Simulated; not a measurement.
Frontier orbitals of CH2FNOSi.

```xyz
7

F     1.412    1.733    0.878
C     0.599    0.795    0.490
N    -0.352    0.268    1.155
Si   -0.546   -0.661   -0.321
O     0.803    0.342   -0.764
H    -1.734   -0.387   -1.153
H    -0.182   -2.091   -0.285
```

Charge 0, multiplicity 1. The geometry is a stationary point of PBE0-D4/def2-TZVP. Basis def2-TZVPP, the Gaussian-basis code of the program.

```csv
functional,HOMO (eV),LUMO (eV)
CAM-B3LYP,-10.04,0.18
```

(1) Give HOMO and LUMO (eV) with LDA (SPW92), PBE, revPBE, BLYP, r2SCAN, B97M-V, PBE0, B3LYP, r2SCANh, r2SCAN0, HSE06 (plane-wave form), BHLYP, LC-ωPBE, ωB97X-V, ωB97M-V, HF. (Best estimate.)

Answers

(1) The program gave:
```tsv
functional	HOMO	LUMO
LDA (SPW92)	-7.20	-1.96
PBE	-7.01	-1.68
revPBE	-6.93	-1.57
BLYP	-6.90	-1.57
r2SCAN	-7.36	-1.29
B97M-V	-7.51	-1.48
PBE0	-8.62	-0.80
B3LYP	-8.35	-1.05
r2SCANh	-7.96	-0.99
r2SCAN0	-8.84	-0.56
HSE06 (plane-wave form)	-8.21	-1.18
BHLYP	-9.91	0.06
LC-ωPBE	-11.43	1.41
ωB97X-V	-11.03	1.28
ωB97M-V	-10.94	0.95
HF	-11.89	2.27
```

B3LYP here is the variant with VWN-RPA as its local correlation; programs differ in this. LC-ωPBE has ω = 0.4 bohr⁻¹. Positive LUMOs are unbound and depend on the basis.

Wall-clock times of runs on this molecule (7 atoms): LC-wPBE/def2-TZVPP single point, 2.2 s; wB97X-V/def2-TZVPP single point, 7 s; wB97M-V/def2-TZVPP single point, 8.5 s; PBE0-D4/def2-TZVP vibrational analysis, 88 s. They ran on 2 threads of Arm Neoverse V2. The hosts were shared with other jobs. The program was a development build.
